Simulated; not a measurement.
Reaction (isomerisation): `B/C=C(\C)S` → `CB(C)C=S`

Calculated with an electronic-structure code (gas phase, PBE0-D4/def2-TZVP geometries, no zero-point term in ΔE). CCSD(T)/CBS adds triple-zeta CCSD(T) − MP2 to the extrapolated MP2 energy (def2 sets, frozen cores). DFT in def2-TZVPP. One conformer a species, not always the lowest.

```tsv
level	ΔE (kJ/mol)
PBE-D4	-49.6
r2SCAN-D4	-51.5
```

What does CCSD(T)/CBS give? (Best estimate.)

Computed: -55.5 kJ/mol. The listed levels differ from it by 5.9, 4.0 kJ/mol.

Largest T1 diagnostic among the species: 0.016.

In def2-TZVPP, CCSD(T) changes the Hartree–Fock value by −8.0 kJ/mol (the triples alone add +0.1 kJ/mol) and MP2 changes it by −3.8 kJ/mol.

CCSD(T)/CBS has its own doubt, a few kJ/mol and more with outer-core shells, so smaller differences from it don't rank the levels.

Wall time of a run on species here: PBE0-D4/def2-TZVP vibrational analysis, 5 min. It ran on 4 threads (processor not recorded). Development build of the program.
